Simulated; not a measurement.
The numbers below are computed, except where a source is named.
The nobelium ion No8+, configuration [Rn] 5f8.

Code: a radial shooting solver on a logarithmic mesh with Libxc functionals. Model: Dirac Kohn-Sham, exchange-only PBE, spin-unpolarised, spherical densities, finite nucleus; open shells fill j = l - 1/2 first; Fermi nuclear charge, rms radius 5.9 fm (estimated from 0.836 A^(1/3) + 0.57 fm).

Energy parts (eV):
total: -999660.81
kinetic: 1306116.33
electron-nucleus: -2644694.69
Hartree: 354465.22
exchange: -15547.66

Orbitals (lengths in bohr, moments of r in powers of bohr; r(max) is where P^2 peaks; r(90%) holds 90 % of the orbital's charge):
orbital,occ.,eigenvalue (eV),r(90%),<1/r>,<r>,r(max)
1s1/2,2,-149604.5,0.0218,149.4,0.01162,0.006636
2s1/2,2,-29213.41,0.0764,38.79,0.04785,0.04114
2p1/2,2,-28327.11,0.0654,38.91,0.03804,0.02831
2p3/2,4,-21841.52,0.0810,25.71,0.04974,0.03864
3s1/2,2,-7707.976,0.186,13.91,0.1253,0.1170
3p1/2,2,-7290.454,0.178,13.85,0.1169,0.1074
3p3/2,4,-5756.365,0.207,10.34,0.1377,0.1276
3d3/2,4,-5100.244,0.184,10.24,0.1180,0.09730
3d5/2,6,-4810.266,0.191,9.622,0.1240,0.1025
4s1/2,2,-2173.766,0.387,5.965,0.2700,0.2591
4p1/2,2,-1977.262,0.387,5.865,0.2665,0.2540
4p3/2,4,-1556.797,0.441,4.664,0.3059,0.2920
4d3/2,4,-1247.364,0.442,4.493,0.2990,0.2783
4d5/2,6,-1173.599,0.457,4.273,0.3102,0.2887
4f5/2,6,-766.0797,0.447,4.041,0.2918,0.2398
4f7/2,8,-745.3230,0.455,3.959,0.2971,0.2443
5s1/2,2,-606.0777,0.767,2.727,0.5446,0.5244
5p1/2,2,-523.3474,0.793,2.620,0.5587,0.5335
5p3/2,4,-411.1748,0.905,2.163,0.6384,0.6075
5d3/2,4,-289.3174,0.994,1.957,0.6886,0.6384
5d5/2,6,-272.4144,1.03,1.871,0.7139,0.6607
5f5/2,6,-133.5169,1.33,1.479,0.8769,0.7472
5f7/2,2,-130.4220,1.35,1.448,0.8936,0.7604
6s1/2,2,-182.1589,1.57,1.223,1.121,1.059
6p1/2,2,-153.8770,1.69,1.128,1.201,1.123
6p3/2,4,-129.7784,1.94,0.9515,1.376,1.288
6d3/2,0,-93.3138,2.33,0.7873,1.637,1.504
6d5/2,0,-90.3934,2.40,0.7596,1.690,1.557
7s1/2,0,-81.3383,3.00,0.6066,2.177,2.127

The highest occupied level is 6p3/2 at -129.78 eV. The electron density at the nucleus is 1.449e+07 e/bohr^3. The density falls to 0.001 e/bohr^3 at r = 2.75 bohr. For comparison, the ionisation energy in NIST's Atomic Spectra Database is 140 eV (theoretical). In exact Kohn-Sham theory the highest level is minus the ionisation energy, but local and semilocal functionals leave it too shallow, through self-interaction and a potential that decays too fast; potentials with the right tail come closer. Summed over all electrons, <r^2> = 34.03 bohr^2, which gives a Langevin (diamagnetic) susceptibility term of -27 x 10^-6 cm^3/mol.

Beside tabulated values, note that spin-unpolarised runs miss the spin-polarisation part of the exchange energy of open shells.

Timing: the calculation behind this took 0.21 s of wall time on one thread (processor not recorded).
